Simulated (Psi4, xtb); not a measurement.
GFN1-xTB against SAPT0 for weakly bound pairs: interaction energy at the lowest point of the other level's approach curve.

Values in kJ/mol, from Psi4 and xtb. Where two bases are given, the first is that of GFN1-xTB. SAPT0 is a level with its own limits. The orientations were chosen at GFN2-xTB, which favours that level's own wells.

```tsv
system	basis	GFN1-xTB	SAPT0	GFN1-xTB − SAPT0
C1CC1.[H][H] singlet	— / jun-cc-pVDZ	-0.8	-1.4	0.6
C.C#C singlet	— / jun-cc-pVDZ	-1.8	-1.1	-0.8
O=CO.[SeH2] singlet	— / jun-cc-pVDZ	-2.8	-7.8	5.1
FC(F)F.[SiH3][SiH3] singlet	— / jun-cc-pVDZ	-2.7	-0.6	-2.1
C=O.[SiH3][SiH3] singlet	— / jun-cc-pVDZ	-9.3	-3.8	-5.5
ClCl.F[Si](F)(F)F singlet	— / jun-cc-pVDZ	-5.2	-2.2	-3.1
O[Si](O)(O)O.[H][H] singlet	— / jun-cc-pVDZ	-1.4	-1.1	-0.3
O=S=O.[GeH4] singlet	— / jun-cc-pVDZ	-30.1	-2.5	-27.6
CCC.[SeH2] singlet	— / jun-cc-pVDZ	-3.9	-2.8	-1.1
O[Si](O)(O)O.[SiH3]Cl singlet	— / jun-cc-pVDZ	-26.8	-13.9	-12.9
```

**Question.** What do these rows say about the size and sign of the difference from SAPT0?

**Answer.** The mean difference from SAPT0 is -4.8 kJ/mol (median -1.6) and the mean absolute one 5.9 kJ/mol (median 2.6); GFN1-xTB lies above in 2 and below in 8 of 10 cases. It is closest for O[Si](O)(O)O.[H][H] singlet (-0.3), C1CC1.[H][H] singlet (0.6), C.C#C singlet (-0.8) and furthest off for O=S=O.[GeH4] singlet (-27.6), O[Si](O)(O)O.[SiH3]Cl singlet (-12.9), C=O.[SiH3][SiH3] singlet (-5.5).
